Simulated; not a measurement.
Isolated molecules relaxed with PBE0-D4/def2-TZVP; ΔE leaves out vibrations. CCSD(T)/CBS is the MP2 limit (def2-TZVPP, def2-QZVPP) plus CCSD(T) − MP2 in def2-TZVPP, frozen cores. This one scheme is used for every species. DFT in def2-TZVPP. For Ge outer-core shells are correlated without core-valence functions, which leaves a few kJ/mol of doubt a bond. Scalar relativity is left out up to krypton. One conformer a species, not always the lowest.

Reaction (ligand exchange at a Ge–C bond): `O=[C](O)[GeH3]` + `O[SiH](F)S` → `O[SiH](F)[S][GeH3]` + `O=CO`

(1) Is it downhill or uphill in electronic energy at CCSD(T)/CBS, and by how much? (Best estimate.)

(2) What do these levels give: r2SCAN0-D4, B2PLYP, PBE, PBE0, CAM-B3LYP, HF/def2-SVP, CCSD/def2-SVP, CCSD(T)/def2-SVP, CCSD/def2-TZVPP, CCSD(T)/def2-TZVPP, MP2/def2-QZVPP, CCSD/CBS(def2)? (An estimate is asked.)

(3) What do rigid-rotor, harmonic-oscillator terms from PBE0-D4/def2-TZVP frequencies (298.15 K, 1 bar) make of the CCSD(T)/CBS value? (An estimate is asked.)

Largest T1 diagnostic among the species: 0.016.

Answers

(1) The program gave: Downhill: ΔE = -0.74 eV.

(2) Computed: r2SCAN0-D4 -0.78, B2PLYP -0.71, PBE -0.66, PBE0 -0.73, CAM-B3LYP -0.66, HF/def2-SVP -0.85, CCSD/def2-SVP -0.78, CCSD(T)/def2-SVP -0.78, CCSD/def2-TZVPP -0.73, CCSD(T)/def2-TZVPP -0.72, MP2/def2-QZVPP -0.79, CCSD/CBS(def2) -0.74 eV.

(3) Computed: ΔZPE = +0.09 eV, ΔH = -0.65 eV, ΔS = -14 J/(mol·K), ΔG = -0.60 eV. Modes under 50 cm⁻¹ make the entropy rough.

At CCSD(T), def2-SVP lies −0.04 eV from the extrapolated value and def2-TZVPP +0.01 eV. From BLYP to BHLYP (50 % exact exchange), in def2-TZVPP and without D4, ΔE moves by −0.14 eV.

Wall-clock times of runs on species here (5 to 10 atoms): PBE0-D4/def2-TZVPP single point (4 runs), 1.6 to 3.4 s each on 2 to 4 threads; r2SCAN0-D4/def2-TZVPP single point (4 runs), 2.4 to 6 s each on 2 to 4 threads; CCSD(T)/def2-TZVPP single point (4 runs), 11 s to 2.7 min each on 2 to 4 threads; CCSD(T)/def2-QZVPP single point, 8 min on 2 threads. They ran on various AMD EPYC, Arm Neoverse and Intel Xeon processors. The hosts were shared, and the program was a development build.
